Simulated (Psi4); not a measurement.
The Psi4 input:
```
memory 2 GB

molecule {
0 2
C    -0.01583438    0.01152779    1.49894858
C    -0.00222843    0.02374520    0.20492787
H    -0.02223869   -0.69129602    2.29786866
C     0.00269449    1.29161997   -0.60733811
H    -0.00662782    2.16401956    0.03942821
H     0.89090871    1.32760594   -1.23693731
H    -0.87224194    1.32254452   -1.25552371
C     0.01033407   -1.24161286   -0.64220029
H     0.00629703   -2.13018294   -0.01726348
H    -0.86735589   -1.25472468   -1.28612343
H     0.90146410   -1.24964698   -1.26747727
}

set {
  basis def2-svp
  reference uks
}

energy('r2scan')
print_variables()
```

### Question
What is the nuclear repulsion energy at this geometry, whatever the functional and basis?

### Answer
112.5145 Eh

### Question
What is the computed dipole moment (R2SCAN/def2-SVP)?

### Answer
1.00 D

The dipole moment belongs to the state on which the SCF converged, which isn't shown to be the lowest.

### Question
Roughly what does it cost on one core?

### Answer
around 30 core-seconds (rough).
